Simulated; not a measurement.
Reactions of C$_{3}$H$_{7}$BFGa (`C=C[B](C)[GaH][F]`).

Gas-phase electronic energies from the program, PBE0-D4/def2-TZVP geometries. CCSD(T)/CBS adds triple-zeta CCSD(T) − MP2 to the extrapolated MP2 energy (def2 sets, frozen cores). This one scheme is used for every species. Functionals use def2-TZVPP. For Ga, Se outer-core shells are correlated without core-valence functions, which leaves a few kJ/mol of doubt a bond. Scalar relativity is left out up to krypton. Each species was taken in one conformer, which may not be the lowest.

```csv
reaction,ωB97X-V (kJ/mol)
`C=C[B](C)[GaH][F]` + `CC(C)O[SiH3]` → `CC(C)[O][GaH][F]` + `C=CB(C)[SiH3]`,25
`C=C[B](C)[GaH][F]` + silanol → `C=CB(C)[SiH3]` + `[OH][GaH][F]`,28
`C=C[B](C)[GaH][F]` + `[Cl][GaH2]` → `[F][GaH][GaH2]` + `C=CB(C)Cl`,-26
`C=C[B](C)[GaH][F]` + Cl₂ → `C=CB(C)Cl` + `[F][GaH][Cl]`,-411
`C=C[B](C)[GaH][F]` + `N=C[SeH]` → `[F][GaH][SeH]` + `C=CB(C)C=N`,-151
`C=C[B](C)[GaH][F]` + `C[Se]C=N` → `C[Se][GaH][F]` + `C=CB(C)C=N`,-144
`C=C[B](C)[GaH][F]` + `CC=N` → `C=CB(C)C=N` + `[CH3][GaH][F]`,-36
`C=C[B](C)[GaH][F]` + `FCCl` → `F[CH2][GaH][F]` + `C=CB(C)Cl`,-145
```

Question: Give the CCSD(T)/CBS values in the same order. (Estimate.)

Answer: the program gave: 29, 32, -25, -405, -154, -147, -39, -145 kJ/mol.

Largest T1 diagnostic: 0.015, for `[OH][GaH][F]`.

Wall-clock times of runs on species here: PBE0-D4/def2-TZVP vibrational analysis (18 runs), 4.2 s to 4.1 min each. They ran on 2 to 4 threads of various AMD EPYC and Arm Neoverse processors (where recorded), plus one NVIDIA H100 GPU for one of the runs. Some shared hosts and GPUs; development build.
